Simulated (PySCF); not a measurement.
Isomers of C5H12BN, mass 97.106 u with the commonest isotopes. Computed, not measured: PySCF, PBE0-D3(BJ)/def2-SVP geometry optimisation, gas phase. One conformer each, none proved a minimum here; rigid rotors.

Question: Order these by radius of gyration √(Σ m r²/M), largest first.
A. `C[N+]#[C-]->B(C)(C)C` (B(CNMe)Me3)
B. `[NH2:1][BH:2][CH:3]1[CH2:4][CH2:5][CH2:6][CH2:7]1` with N1–B2–C3–C4 122°, B2–C3–C4–C5 164°, C3–C4–C5–C6 -32°, C4–C5–C6–C7 9°, C5–C6–C7–C3 17°
C. `[CH2:1]=[CH:2][CH2:3][BH:4][N:5]([CH3:6])[CH3:7]` with C1–C2–C3–B4 -116°, C2–C3–B4–N5 87°
D. `[CH2:1]=[C:2]([CH3:3])[BH:4][N:5]([CH3:6])[CH3:7]` with C1–C2–B4–N5 -54°
E. `[CH3:1][BH:2][N:3]1[CH2:4][CH2:5][CH2:6][CH2:7]1` with C1–B2–N3–C4 180°, B2–N3–C4–C5 -155°, N3–C4–C5–C6 -37°, C4–C5–C6–C7 38°, C5–C6–C7–N3 -25°

Answer: A (2.154 Å), C (2.104 Å), D (2.078 Å), B (2.019 Å), E (1.926 Å).

Question: Order these by out-of-plane moment Σ m c² = (Ia + Ib − Ic)/2, largest first.
A. `[NH2:1][BH:2][CH:3]1[CH2:4][CH2:5][CH2:6][CH2:7]1` with N1–B2–C3–C4 122°, B2–C3–C4–C5 164°, C3–C4–C5–C6 -32°, C4–C5–C6–C7 9°, C5–C6–C7–C3 17°
B. `[CH3:1][BH:2][N:3]1[CH2:4][CH2:5][CH2:6][CH2:7]1` with C1–B2–N3–C4 180°, B2–N3–C4–C5 -155°, N3–C4–C5–C6 -37°, C4–C5–C6–C7 38°, C5–C6–C7–N3 -25°
C. `[CH2:1]=[CH:2][CH2:3][BH:4][N:5]([CH3:6])[CH3:7]` with C1–C2–C3–B4 -116°, C2–C3–B4–N5 87°
D. `C[N+]#[C-]->B(C)(C)C` (B(CNMe)Me3)
E. `[CH2:1]=[C:2]([CH3:3])[BH:4][N:5]([CH3:6])[CH3:7]` with C1–C2–B4–N5 -54°

Answer: D (65.98 u·Å²), C (28.71 u·Å²), E (25.87 u·Å²), A (18.64 u·Å²), B (11.32 u·Å²).

Question: Order these by rotational constant A, smallest first.
A. `[CH2:1]=[C:2]([CH3:3])[BH:4][N:5]([CH3:6])[CH3:7]` with C1–C2–B4–N5 -54°
B. B(CNMe)Me3, `C[N+]#[C-]->B(C)(C)C`
C. `[CH3:1][BH:2][N:3]1[CH2:4][CH2:5][CH2:6][CH2:7]1` with C1–B2–N3–C4 180°, B2–N3–C4–C5 -155°, N3–C4–C5–C6 -37°, C4–C5–C6–C7 38°, C5–C6–C7–N3 -25°
D. `[NH2:1][BH:2][CH:3]1[CH2:4][CH2:5][CH2:6][CH2:7]1` with N1–B2–C3–C4 122°, B2–C3–C4–C5 164°, C3–C4–C5–C6 -32°, C4–C5–C6–C7 9°, C5–C6–C7–C3 17°

Answer: B (3824 MHz), A (4776 MHz), C (5729 MHz), D (5935 MHz).

| SMILES | point group | Ia (u·Å²) | Ib (u·Å²) | Ic (u·Å²) | κ | μa (D) | μb (D) | μc (D) |
| --- | --- | --- | --- | --- | --- | --- | --- | --- |
| CBN1CCCC1 | C1 | 88.21 | 283.22 | 348.78 | -0.84 | 1.84 | 0.91 | 0.01 |
| C[N+]#[C-]->B(C)(C)C | C3v | 132.16 | 384.41 | 384.60 | -1.00 | 6.40 | 0.00 | 0.00 |
| C=C(C)BN(C)C | C1 | 105.82 | 339.47 | 393.55 | -0.88 | 1.37 | 0.56 | 0.63 |
| NBC1CCCC1 | near Cs | 85.16 | 329.19 | 377.06 | -0.92 | 1.50 | 0.06 | 1.20 |
| C=CCBN(C)C | C1 | 104.39 | 354.33 | 401.29 | -0.91 | 1.40 | 1.04 | 0.09 |

Cost: 5 timed runs behind this (PBE0-D3(BJ)/def2-SVP geometry optimisation; inputs of 19 atoms) needed 66 s to 1.8 min of wall time each (median 82 s), on one thread of Arm Neoverse V1 or Arm Neoverse V2 (where recorded). Some hosts were shared with other jobs.
